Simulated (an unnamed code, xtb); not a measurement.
PBE against B3LYP (VWN5) for [SnCl3]+, multiplicity 1. Each level is taken at its own relaxed geometries (xtb for GFN2-xTB; the unnamed code for the rest; where no basis is named, def2-TZVP with def2 ECPs; correlated levels with the program's default frozen cores; DFT functionals carry a dispersion term only where D3 is named).

The structure compared is the lowest at B3LYP (VWN5) among those that both levels reach and that pass the checks made (modes over 15 cm⁻¹, clear bonding, no singlet with degenerate open orbitals and, where defined, T1 under 0.022 for singlets or 0.03 for open shells and <S²> within 0.1 of the pure value). Its geometry at B3LYP (VWN5):

```xyz
4

Sn    -0.0002    -0.0001     0.0001
Cl     2.2056    -0.2556    -0.3767
Cl    -0.9174    -0.7916     1.8988
Cl    -1.2881     1.0472    -1.5221
```
Charge +1, spin multiplicity 1.

```
quantity                               GFN2-xTB    PBE  B3LYP (VWN5)    MP2  PBE − B3LYP (VWN5)
-------------------------------------  --------  -----  ------------  -----  ------------------
mean Cl–Sn bond (Å)                       2.280  2.255         2.252  2.218              +0.003
highest mode (cm⁻¹)                         356    433           440    479                  -7
harmonic zero-point energy (kcal/mol)      1.72   2.18          2.22   2.41               -0.05
```

The ab initio and DFT runs are restricted. MP2 started from a stationary point reached with B3LYP (VWN5)/def2-TZVP with def2 ECPs. Only some starts were tried; other isomers or loose complexes may lie lower. Modes are matched by rank, not by symmetry. 

B3LYP (VWN5) is itself an approximate functional, so these are differences between two approximations. Differences are taken before rounding.
Bonds are judged by distance (1.2 times the sum of covalent radii, 1.32 for bridging hydrogen, 1.5 where pieces are held stiffly; atoms across a flat four-ring of two O, N, S or halogen bridges, and doubly bridged s-block atoms, are not joined).
